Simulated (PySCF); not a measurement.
Dipole response of Bh⁸¹⁺ (bohrium, charge +81)

[Ar] 3d8, high-spin 3F determinant. All numbers are calculated (PySCF 2.14, the spin-free X2C one-electron Hamiltonian (Gaussian nucleus), in an uncontracted even-tempered set (16 s from 30 bohr⁻², ratio 2.5; 13 p from 39 bohr⁻², ratio 2.5; 7 d from 39 bohr⁻², ratio 2.5; 4 f from 150 bohr⁻², ratio 2.7; 3 g from 220 bohr⁻², ratio 2.7)). Coupled (time-dependent) response in atomic units; α is the mean over directions.

```
method  mean α (bohr³)  C₆ (like pair)      S(−4)
   UHF       0.0002975       1.142e-05  4.110e-08
  PBE0       0.0002984       1.144e-05  4.222e-08
```

S(−4) is the Cauchy moment in α(ω) = α(0) + S(−4) ω² + …

Spin-orbit coupling is absent.

α(iu) at PBE0:

```tsv
u (hartree)	α(iu) (bohr³)
0	0.0002984
20.0	0.0002836
40.0	0.0002547
80.0	0.0002088
120	0.0001795
160	0.0001567
200	0.0001372
300	9.884e-05
400	7.243e-05
600	4.210e-05
1000	1.869e-05
```

For an ion, C₆ is the dispersion term alone; charge-induced terms of lower order in 1/R come first.

Spin-orbit coupling is strong in this species (close to jj coupling), so the high-spin LS determinant is a model state, not a physical level.
